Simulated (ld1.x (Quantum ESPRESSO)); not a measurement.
**protactinium: PAW pseudisation with PBE, scalar-relativistic reference atom.**

The input file (ld1.x (Quantum ESPRESSO) 7.5):

```
&input
   title='Pa', zed=91., rel=1, dft='PBE', iswitch=3,
   config='[Rn] 5f2 6d1 7s2 7p0',
   nld=4, rlderiv=4.65, eminld=-4.0, emaxld=5.0, deld=0.02
 /
 &inputp
   pseudotype=3, lpaw=.true., tm=.true., lloc=-1, rcloc=1.30,
   nlcc=.true., new_core_ps=.true.,
   which_augfun='PSQ', rmatch_augfun_nc=.true.,
   file_pseudopw='Pa.UPF', file_wfcaegen='ae.wfc', file_wfcncgen='nc.wfc', file_beta='beta', file_chi='chi', file_wfcusgen='us.wfc'
 /
8
7S  1  0   2.00   0.00  3.00  4.05  0.0
7S  1  0   0.00   0.05  3.00  4.05  0.0
6P  2  1   6.00   0.00  3.10  3.25  0.0
7P  3  1   0.00   0.00  3.10  3.25  0.0
6D  3  2   1.00   0.00  3.50  4.30  0.0
6D  3  2   0.00   4.70  3.50  4.30  0.0
5F  4  3   2.00   0.00  1.25  1.55  0.0
5F  4  3   0.00   0.20  1.25  1.55  0.0
 &test
   configts(1)='5f2 6p6 6d1 7s2 7p0'
 /
```

Command:

```bash
ld1.x < Pa.in > Pa.out
```

Output (shortened: banner, matrices, multipoles, cross overlaps and the repeated all-electron block are left out):

```
[... start of the log left out ...]
     s(7P/7P) =  1.000000  <r> =   6.1627  <r2> =   43.6164  r(max) =   5.0236

     ------------------------ End of All-electron run ------------------------

     --------------------- Generating PAW atomic setup --------------------

      Generating local potential from pseudized AE potential:
      Matching radius rcloc =   1.3000

      Local pseudo, rcloc= 1.302 Estimated cut-off energy=    14.65 Ry

      Computing core charge for nlcc:

       r > 1.29 : true rho core
      Core charge pseudized with two Bessel functions
      Integrated core pseudo-charge :  22.74
      Wfc-us  7S rcutus= 4.011  Estimated cut-off energy=     7.81 Ry
      Wfc-us  7S rcutus= 4.011  Estimated cut-off energy=     3.61 Ry
      Wfc-us  6P rcutus= 3.284  Estimated cut-off energy=     8.15 Ry
      Wfc-us  7P rcutus= 3.284  Estimated cut-off energy=    15.19 Ry
      Wfc-us  6D rcutus= 4.324  Estimated cut-off energy=     6.25 Ry
      Wfc-us  6D rcutus= 4.324  Estimated cut-off energy=     6.56 Ry
      Wfc-us  5F rcutus= 1.551  Estimated cut-off energy=    64.75 Ry
      Wfc-us  5F rcutus= 1.551  Estimated cut-off energy=    66.09 Ry

     Required augmentation: PSQ   radius:    4.300000

     Q pseudized with Bessel functions
     Expected ecutrho=     381.8143 due to l1=  3   l2=  3

 %%%%%%%%%%%%%%%%%%%%%%%%%%%%%%%%%%%%%%%%%%%%%%%%%%%%%%%%%%%%%%%%%%%%%%%%%%%%%%
     Error in routine new_paw_hamiltonian (1):
     negative rho
 %%%%%%%%%%%%%%%%%%%%%%%%%%%%%%%%%%%%%%%%%%%%%%%%%%%%%%%%%%%%%%%%%%%%%%%%%%%%%%

     stopping ...
```

The run stopped because the spherical valence density built from the smooth waves and the augmentation charge turned negative at some radius.

The run took about 0.27 s on one core of a shared server CPU.
